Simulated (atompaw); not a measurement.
# Building the PAW (atompaw) potential for Es (Z = 99) (PBE, scalar-relativistic).

einsteinium, PAW, made with atompaw 4.2.0.5 (PBE, scalar-relativistic). Core [Xe] 4f14 5d10, reference 5f11 6s2 6p6 6d0 7s1.5 7p0 (charge +0.5). Waves: 6s (bound); 7s (bound); 6p (bound); 7p (bound, empty); 6d (bound, empty); 6d channel at 2 Ry; 5f (bound); 5f channel at 0.55 Ry. Local part: vpsmatchnc scheme with l = 4 at 0 Ry, radius 2.40 bohr. Core correction: smooth core density matched at 3.00 bohr. Augmentation charge: besselshape compensation charge, radius 2.65 bohr; PAW radius 3.00 bohr; waves and projectors: bloechl.

(1) Estimate the cutoffs (Ry, on a coarse ladder) from which the occupation-weighted sum of valence levels, in a spherical-Bessel basis at the reference potential, stays within 10 and 1 mRy of its value at 400 Ry.

(2) Does the potential have ghost states?

(3) Is the overlap operator S = 1 + Σ q|β⟩⟨β| positive definite (Bessel basis up to 400 Ry)?

Answers

(1) 70 Ry and 90 Ry.

(2) Ghost state, extra bound levels that the all-electron valence spectrum of the same l lacks: s at -5.0 eV. A true bound ghost makes a file unfit for plane-wave use. The logarithmic derivative shows an extra or strongly shifted pseudo pole above the reference energy (p near 1.70 Ry).

(3) Yes: its lowest eigenvalue is 0.04 (s channel).

Timing: the atompaw run behind this took 15 s of wall time on one thread (processor not recorded). Launch command: `atompaw < Es.input > Es.log`.
